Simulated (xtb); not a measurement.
C2H5S (SMILES CC[S]), doublet, at a GFN2-xTB geometry.

Input for xtb:
```
$ xtb mol.xyz --gfn 0 --uhf 1 --ohess --json

# file mol.xyz
8

C      1.48255365     0.65932309    -0.01655837
C     -0.03154429     0.78395239     0.00248490
S     -0.84471660    -0.82371473     0.00823708
H     -0.37104627     1.31200621     0.89543533
H     -0.39297317     1.31674827    -0.87896880
H      1.93395512     1.64948226    -0.01949031
H      1.83064329     0.11841436     0.86042594
H      1.80883038     0.12313177    -0.90475459
```

**Question.** Predict the total energy at the end of the optimisation from GFN0-xTB (xtb).

**Answer.** -10.2257 Eh

**Question.** What is the computed zero-point energy (GFN0-xTB)?

**Answer.** 40.4 kcal/mol

**Question.** Estimate the harmonic frequencies (imaginary ones negative) that GFN0-xTB returns for this input.

**Answer.** 178, 309, 658, 683, 923, 967, 995, 1177, 1205, 1368, 1381, 1453, 1475, 3071, 3076, 3096, 3123, 3129 cm⁻¹
